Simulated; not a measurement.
Born–Oppenheimer molecular dynamics of BrH$_{5}$Sn (7 atoms, charge 0, multiplicity 1). It starts at the highest image of a converged band. Of that band: Neighbouring images differ by up to 1.4 eV, so the band resolves the path poorly. A vibrational analysis at the climbing image gives one clearly imaginary mode, 924i cm⁻¹: a first-order saddle point.

Theory: RHF/def2-SVP.

```
ensemble                      : NVE (velocity Verlet)
time step                     : 0.5 fs
steps asked                   : 200
starting velocities drawn for : 100 K
seed                          : 3705
```

Frames 0.5 fs apart, positions in Å, forces in eV/Å.

Velocities at 5 fs (Å/ps):

```
Sn -0.85 0.01 0.57
H -3.34 4.21 -2.44
H -3.79 3.18 0.28
H 0.99 0.87 -6.33
H 1.73 -3.56 -3.54
Br 1.34 0.09 -0.69
H -1.63 -12.85 -0.66
```

```xyz
7
Properties=species:S:1:pos:R:3:forces:R:3 time_fs=5 energy_less_start_eV=0.033 T=49
Sn -0.108 0.000 -0.154 0.74 0.16 0.14
H -0.098 0.042 1.802 -0.13 -0.25 -0.01
H 1.638 0.018 -0.044 -0.45 -0.03 -0.04
H -0.654 1.461 -0.750 -0.10 0.18 -0.03
H -0.649 -1.464 -0.733 -0.11 -0.28 -0.06
Br -2.845 0.001 1.420 0.01 -0.10 0.03
H -0.985 -0.092 1.824 0.04 0.33 -0.03
7
Properties=species:S:1:pos:R:3:forces:R:3 time_fs=5.5 energy_less_start_eV=0.034 T=48
Sn -0.108 0.000 -0.153 0.70 0.15 0.11
H -0.100 0.044 1.800 -0.12 -0.27 0.00
H 1.636 0.020 -0.044 -0.42 -0.03 -0.03
H -0.654 1.462 -0.753 -0.10 0.16 -0.02
H -0.648 -1.466 -0.735 -0.10 -0.25 -0.05
Br -2.844 0.001 1.420 0.01 -0.11 0.03
H -0.986 -0.098 1.824 0.04 0.34 -0.03
7
Properties=species:S:1:pos:R:3:forces:R:3 time_fs=6 energy_less_start_eV=0.034 T=47
Sn -0.108 0.000 -0.153 0.64 0.14 0.06
H -0.102 0.045 1.799 -0.10 -0.28 0.01
H 1.632 0.021 -0.044 -0.38 -0.03 -0.03
H -0.654 1.463 -0.757 -0.09 0.13 -0.01
H -0.648 -1.468 -0.737 -0.09 -0.20 -0.03
Br -2.844 0.001 1.420 0.00 -0.11 0.03
H -0.986 -0.103 1.823 0.03 0.36 -0.03
7
Properties=species:S:1:pos:R:3:forces:R:3 time_fs=6.5 energy_less_start_eV=0.034 T=48
Sn -0.109 0.000 -0.153 0.56 0.12 0.01
H -0.104 0.046 1.798 -0.08 -0.28 0.02
H 1.628 0.023 -0.044 -0.33 -0.03 -0.02
H -0.654 1.464 -0.760 -0.09 0.09 0.00
H -0.647 -1.472 -0.739 -0.07 -0.15 -0.01
Br -2.843 0.001 1.419 -0.01 -0.12 0.03
H -0.987 -0.107 1.823 0.01 0.37 -0.03
7
Properties=species:S:1:pos:R:3:forces:R:3 time_fs=7 energy_less_start_eV=0.033 T=49
Sn -0.109 0.000 -0.152 0.47 0.10 -0.04
H -0.107 0.046 1.797 -0.05 -0.28 0.03
H 1.623 0.024 -0.044 -0.26 -0.04 -0.02
H -0.654 1.466 -0.763 -0.08 0.06 0.02
H -0.647 -1.475 -0.741 -0.05 -0.09 0.01
Br -2.842 0.001 1.419 -0.02 -0.12 0.03
H -0.988 -0.111 1.822 0.00 0.37 -0.03
7
Properties=species:S:1:pos:R:3:forces:R:3 time_fs=7.5 energy_less_start_eV=0.032 T=50
Sn -0.110 0.000 -0.152 0.37 0.08 -0.10
H -0.109 0.045 1.796 -0.02 -0.28 0.04
H 1.617 0.025 -0.044 -0.19 -0.04 -0.01
H -0.655 1.468 -0.766 -0.07 0.02 0.04
H -0.647 -1.479 -0.743 -0.03 -0.04 0.04
Br -2.841 0.001 1.419 -0.04 -0.12 0.03
H -0.988 -0.114 1.821 -0.02 0.37 -0.03
7
Properties=species:S:1:pos:R:3:forces:R:3 time_fs=8 energy_less_start_eV=0.032 T=51
Sn -0.110 0.000 -0.152 0.25 0.06 -0.16
H -0.112 0.043 1.795 0.02 -0.28 0.05
H 1.611 0.026 -0.045 -0.11 -0.04 0.00
H -0.655 1.469 -0.770 -0.05 -0.02 0.05
H -0.647 -1.483 -0.745 -0.01 0.02 0.06
Br -2.841 0.001 1.418 -0.05 -0.12 0.02
H -0.989 -0.115 1.821 -0.04 0.37 -0.02
7
Properties=species:S:1:pos:R:3:forces:R:3 time_fs=8.5 energy_less_start_eV=0.032 T=50
Sn -0.110 0.000 -0.151 0.14 0.04 -0.22
H -0.115 0.041 1.794 0.06 -0.27 0.05
H 1.604 0.028 -0.045 -0.02 -0.03 0.01
H -0.656 1.471 -0.773 -0.04 -0.06 0.07
H -0.647 -1.487 -0.747 0.00 0.08 0.08
Br -2.840 0.001 1.418 -0.07 -0.12 0.02
H -0.990 -0.116 1.820 -0.06 0.36 -0.02
7
Properties=species:S:1:pos:R:3:forces:R:3 time_fs=9 energy_less_start_eV=0.033 T=50
Sn -0.111 0.000 -0.151 0.02 0.02 -0.27
H -0.117 0.038 1.793 0.10 -0.26 0.06
H 1.598 0.029 -0.045 0.07 -0.03 0.02
H -0.657 1.473 -0.775 -0.03 -0.10 0.09
H -0.647 -1.490 -0.748 0.02 0.13 0.10
Br -2.840 0.001 1.417 -0.09 -0.12 0.02
H -0.990 -0.116 1.819 -0.09 0.35 -0.02
7
Properties=species:S:1:pos:R:3:forces:R:3 time_fs=9.5 energy_less_start_eV=0.034 T=48
Sn -0.111 0.000 -0.151 -0.09 0.01 -0.32
H -0.119 0.035 1.792 0.13 -0.25 0.07
H 1.591 0.029 -0.045 0.16 -0.03 0.03
H -0.658 1.474 -0.778 -0.03 -0.13 0.10
H -0.648 -1.494 -0.750 0.03 0.18 0.12
Br -2.839 0.001 1.417 -0.10 -0.11 0.02
H -0.992 -0.115 1.818 -0.11 0.34 -0.01
7
Properties=species:S:1:pos:R:3:forces:R:3 time_fs=10 energy_less_start_eV=0.035 T=47
Sn -0.111 0.000 -0.151 -0.20 -0.01 -0.36
H -0.121 0.031 1.792 0.17 -0.23 0.07
H 1.585 0.030 -0.045 0.25 -0.03 0.04
H -0.659 1.475 -0.781 -0.02 -0.16 0.11
H -0.648 -1.496 -0.750 0.05 0.22 0.13
Br -2.838 0.001 1.417 -0.12 -0.11 0.01
H -0.993 -0.113 1.817 -0.13 0.32 -0.01
7
Properties=species:S:1:pos:R:3:forces:R:3 time_fs=10.5 energy_less_start_eV=0.036 T=45
Sn -0.112 0.000 -0.150 -0.28 -0.02 -0.39
H -0.123 0.026 1.792 0.19 -0.22 0.07
H 1.580 0.031 -0.045 0.33 -0.03 0.04
H -0.660 1.476 -0.783 -0.01 -0.18 0.12
H -0.647 -1.499 -0.751 0.05 0.25 0.14
Br -2.837 0.001 1.417 -0.13 -0.10 0.01
H -0.994 -0.111 1.816 -0.15 0.30 0.00
```

Of the whole run (100 fs, mean temperature of the second half 1824 K): The conserved energy stayed within 0.8 meV per atom of its start (net change 0.15 meV per atom), so the integration is sound. The kinetic energy rose, since the run started high on the potential surface and went downhill. It ends in pieces (BrH + H4Sn), so much of that is their flight and rotation, not heat. A run of 0.1 ps of so small a system gives no equilibrium averages. The orbitals stay closed-shell, which can raise the energy where a bond breaks towards radicals; this wasn't checked here.

The run took 7 min on 1 thread of Arm Neoverse V1, with other jobs on the host, peak memory 0.17 GiB.
